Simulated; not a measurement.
CH6AlFSSi can be A, `[F][AlH][CH2][SiH2]S`, or B, `C[S][Al]([F])[SiH3]`.

Gas-phase electronic energies from the program, PBE0-D4/def2-TZVP geometries. CCSD(T)/CBS is the MP2 limit (def2-TZVPP, def2-QZVPP) plus CCSD(T) − MP2 in def2-TZVPP, frozen cores. Functionals use def2-TZVPP. B3LYP here is the variant with VWN-RPA as its local correlation; programs differ in this. Each species was taken in one conformer, which may not be the lowest. Close contacts that the SMILES don't draw, and that count in the energies: S···Al 2.56 Å in `[F][AlH][CH2][SiH2]S`.

Question: Which isomer does CCSD(T)/CBS put lower? Give the gap. (An estimate is asked.)

Answer: The calculation gave: A, by 44.8 kJ/mol.

Question: Give E(B) − E(A) in kJ/mol with PBE0-D4, HF/def2-TZVPP, MP2/def2-TZVPP, B3LYP, B3LYP-D4, CCSD(T)/def2-TZVPP, PBE-D4. (Estimate.)

Answer: The calculation gave: PBE0-D4 42.2, HF/def2-TZVPP 28.0, MP2/def2-TZVPP 54.7, B3LYP 30.0, B3LYP-D4 38.0, CCSD(T)/def2-TZVPP 43.5, PBE-D4 37.0. None reverses the order clearly.

Largest T1 diagnostic: 0.013.

In def2-TZVPP, CCSD(T) changes the Hartree–Fock value by +15.5 kJ/mol (the triples alone add +1.7 kJ/mol) and MP2 changes it by +26.7 kJ/mol. From PBE to PBE0 (25 % exact exchange), in def2-TZVPP and without D4, E(B) − E(A) moves by +6.1 kJ/mol.

Wall-clock times of runs on species here (11 atoms): PBE-D4/def2-TZVPP single point (2 runs), 2.3 to 3 s each; CCSD(T)/def2-TZVPP single point (2 runs), 96 s to 3.3 min each. They ran on 4 threads of Arm Neoverse V1 or Intel Xeon Platinum 8488C. The hosts were shared with other jobs. The program was a development build.
